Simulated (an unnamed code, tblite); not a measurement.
Cost and result up the ladder for Hg(OMe)2 (C₂H₆HgO₂) (11 atoms). Total charge 0; singlet. Geometry: PBE-D4/def2-SVP.

```xyz
11

Hg   -0.632   -0.077    0.345
O    -0.704   -2.054    0.049
C    -0.193   -2.576   -1.159
H     0.904   -2.410   -1.299
H    -0.709   -2.199   -2.076
H    -0.352   -3.677   -1.127
O    -0.796    1.869    0.774
C     0.378    2.599    1.057
H     1.095    2.660    0.202
H     0.946    2.225    1.945
H     0.061    3.641    1.290
```

The unnamed code on 4 threads of Intel Xeon Platinum 8259CL on a shared host; xTB runs through tblite. Times are rough, summed over both states, and most runs start from the orbitals of an earlier one. PBE0-D4/def2-TZVP serves as the yardstick here, not as an exact answer. The other state is a doublet.

In the def2 sets Hg takes a core potential; there is no spin–orbit coupling. The xTB rows come from tblite. HSE06 is defined as in plane-wave codes, on full-range PBE exchange.

Raw xTB energies of ions are shifted by several eV.

```json
{"level": "GFN2-xTB", "functions": "26", "wall time": "–", "vertical IE (eV)": "13.89", "difference from PBE0-D4/def2-TZVP (eV)": "4.61"}
{"level": "GFN1-xTB", "functions": "32", "wall time": "–", "vertical IE (eV)": "14.92", "difference from PBE0-D4/def2-TZVP (eV)": "5.63"}
{"level": "PBE-D4/def2-TZVP", "functions": "203", "wall time": "6.9 s", "vertical IE (eV)": "8.74", "difference from PBE0-D4/def2-TZVP (eV)": "-0.55"}
{"level": "PBE0-D4/def2-TZVP", "functions": "203", "wall time": "21 s", "vertical IE (eV)": "9.29", "difference from PBE0-D4/def2-TZVP (eV)": "0.00"}
{"level": "HSE06-D4/def2-TZVP (with forces)", "functions": "203", "wall time": "22 s", "vertical IE (eV)": "9.24", "difference from PBE0-D4/def2-TZVP (eV)": "-0.04"}
```
